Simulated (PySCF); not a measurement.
Species: Cu(THT)H, C₄H₉CuS (singlet state).
Bonds: Cu1–S2, S2–C3, S2–C6, C3–C4, C4–C5, C5–C6. Hydrogens: H15 on Cu1; H7, H8 on C3; H9, H10 on C4; H11, H12 on C5; H13, H14 on C6.

The closed-shell ground state was solved at several levels (PySCF, density fitting, gas phase, non-relativistic). Isolated species at its PBE0-D3(BJ)/def2-SVP geometry, gas phase.

```tsv
level	basis functions	total energy (Eh)	HOMO (eV)	LUMO (eV)	gap (eV)	dipole (D)
CAM-B3LYP/def2-SVPD	213	-2196.1173	-7.16	0.39	7.55	6.45
PBE/pcSseg-1 (pcSseg-2 on Cu)	210	-2195.9425	-4.61	-1.10	3.51	5.88
PBE0/pcSseg-1 (pcSseg-2 on Cu)	210	-2195.9844	-5.75	-0.14	5.61	6.29
```

(1) Estimate the row for B3LYP/pcSseg-1 (pcSseg-2 on Cu), a basis of 210 functions; the other rows only guide the guess.

(2) Over all these levels, which gives the widest orbital gap and which the narrowest?

(3) In the pcSseg-1 (pcSseg-2 on Cu) basis, how does the gap go with the fixed share of exact exchange?

(4) How far do the dipole and the HOMO energy spread over the levels?

## Answers

(1) Total energy -2196.6416 Eh, HOMO -5.61 eV, LUMO -0.34 eV, gap 5.27 eV, dipole 6.17 D.

(2) CAM-B3LYP/def2-SVPD (range-separated hybrid) has the widest, 7.55 eV, and PBE/pcSseg-1 (pcSseg-2 on Cu) (GGA) the narrowest, 3.51 eV. Functional and basis both differ between the two, so the spread mixes both effects.

(3) PBE (0 %) 3.51 eV; B3LYP (20 %) 5.27 eV; PBE0 (25 %) 5.61 eV. Each rise in the share widens the gap here.

(4) The dipole runs from 5.88 to 6.45 D (mean 6.20 D) and the HOMO from -7.16 to -4.61 eV.

Wall times with 15 atoms in the input: B3LYP/pcSseg-1 Cu:pcSseg-2 NMR shielding, 35 s; PBE0/pcSseg-1 Cu:pcSseg-2 NMR shielding, 51 s; PBE/pcSseg-1 Cu:pcSseg-2 NMR shielding, 59 s; TDDFT CAM-B3LYP/def2-SVPD, 90 s. They ran on one thread of Arm Neoverse V1. The times give a sense of scale, and aren't a controlled comparison. The hosts were shared with other jobs, which can slow a run.
